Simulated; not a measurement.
Species: Sb+. Configuration: [Kr] 4d10 5s2 4f2 (not the ground configuration).

Calculated with a radial shooting solver on a logarithmic mesh with Libxc functionals: Dirac Kohn-Sham, OLYP, spin-unpolarised, spherical densities, point nucleus; open shells fill j = l - 1/2 first.

Energy parts (eV):
part                       energy
total                 -176458.533
kinetic                186213.415
electron-nucleus      -427557.364
Hartree                 69584.125
exchange-correlation    -4698.708

Orbitals (lengths in bohr, moments of r in powers of bohr; <r^-3> diverges for s and p1/2; r(max) is where P^2 peaks):
| orbital | occ. | eigenvalue (eV) | r(max) | <r^2> | <r> | <r^-3> |
|---|---|---|---|---|---|---|
| 1s1/2 | 2 | -30302.26 | 0.01835 | 0.001094 | 0.02842 | - |
| 2s1/2 | 2 | -4630.196 | 0.1038 | 0.01767 | 0.1222 | - |
| 2p1/2 | 2 | -4333.430 | 0.07984 | 0.01311 | 0.1033 | - |
| 2p3/2 | 4 | -4081.667 | 0.08445 | 0.01441 | 0.1087 | 4596 |
| 3s1/2 | 2 | -924.0628 | 0.3001 | 0.1247 | 0.3301 | - |
| 3p1/2 | 2 | -802.7944 | 0.2864 | 0.1195 | 0.3206 | - |
| 3p3/2 | 4 | -756.2613 | 0.2968 | 0.1278 | 0.3319 | 866.6 |
| 3d3/2 | 4 | -542.4076 | 0.2422 | 0.1089 | 0.3029 | 137.2 |
| 3d5/2 | 6 | -532.7155 | 0.2452 | 0.1113 | 0.3065 | 127.7 |
| 4s1/2 | 2 | -168.2824 | 0.7225 | 0.7061 | 0.7901 | - |
| 4p1/2 | 2 | -127.2242 | 0.7455 | 0.7883 | 0.8311 | - |
| 4p3/2 | 4 | -118.6131 | 0.7700 | 0.8437 | 0.8599 | 160.4 |
| 4d3/2 | 4 | -53.5493 | 0.8402 | 1.197 | 1.009 | 18.37 |
| 4d5/2 | 6 | -52.2826 | 0.8493 | 1.226 | 1.022 | 16.92 |
| 4f5/2 | 2 | -2.9492 | 5.784 | 45.87 | 6.275 | 0.03021 |
| 4f7/2 | 0 | -2.9481 | 5.786 | 45.92 | 6.279 | 0.02980 |
| 5s1/2 | 2 | -28.5124 | 1.811 | 4.654 | 2.035 | - |

The highest occupied level is 4f5/2 at -2.949 eV. The density falls to 0.001 e/bohr^3 at r = 5.21 bohr.

Timing: the run behind this needed 0.12 s of wall time on one thread (processor not recorded).
